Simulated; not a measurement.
CFNSi, SMILES `N#C[Si]F` (charge 0, multiplicity 1).

Cartesian coordinates (Å):
```xyz
4

N     -1.9188    -0.1708     0.1916
C     -0.7947     0.0544     0.0471
Si     0.9565     0.7362    -0.2639
F      1.7570    -0.6198     0.0252
```
Charge 0, multiplicity 1.

Frozen-core energies in 6-31g from the program at a geometry from PBE0-D3(BJ)/def2-TZVP; the HF reference has <S^2> = 0.00 and the T1 diagnostic is 0.016.

```tsv
level	energy (Ha)
HF	-480.57790
MP2	-480.94830
CCSD	-480.95222
CCSD(T)	-480.96343
```

Problem. Estimate the energy of CCSDT(Q), and give each level's difference from CCSDT(Q).

Solution. 
```tsv
level	energy (Ha)	difference from CCSDT(Q) (mHa)
MP2	-480.94830	17.53
CCSD	-480.95222	13.61
CCSD(T)	-480.96343	2.40
CCSDT(Q)	-480.96583	0.00
```
